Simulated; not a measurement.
Series: Si29H36 with surface Si-H replaced by Si-CH3. Gas-phase values, no solvent. Each species was relaxed from one start; no search for lower structures was made at this level. All members: neutral, multiplicity 1. Level: PBE0-D3(BJ)/def2-SVP // PBE-D3(BJ)/def2-SVP.  Orbital energies are measured against the vacuum level.

| species | k (number of CH3 groups) | HOMO (eV) |
|---|---|---|
| Si29H36 nanodot | 0 | -7.17 |
| Si29H35(CH3)1 nanodot, groups spread as far apart as possible | 1 | -7.10 |
| Si29H34(CH3)2 nanodot, groups spread as far apart as possible | 2 | withheld |
| Si29H32(CH3)4 nanodot, groups spread as far apart as possible | 4 | -6.98 |
| Si29H30(CH3)6 nanodot, groups spread as far apart as possible | 6 | -6.89 |
| Si29H27(CH3)9 nanodot, groups spread as far apart as possible | 9 | -6.78 |
| Si29H24(CH3)12 nanodot, groups spread as far apart as possible | 12 | -6.73 |

Fit HOMO = a + b·x to the 6 complete rows by least squares, with x = k, the number of CH3 groups. Give a, b and the rms residual, and predict the withheld value.

Means of the 6 rows: x̄ = 5.3333, ȳ = -6.9417 eV. Σ(x − x̄)² = 107.33 and Σ(x − x̄)(y − ȳ) = 3.9933, so b = 0.037 and a = ȳ − b·x̄ = -7.139 eV. The rms residual is 0.025 eV. At x = 2 the line gives -7.06 eV. The run for Si29H34(CH3)2 nanodot, groups spread as far apart as possible gave -7.07 eV, so the line is off by 0.01 eV, within twice the rms residual.

Codes: unnamed code.
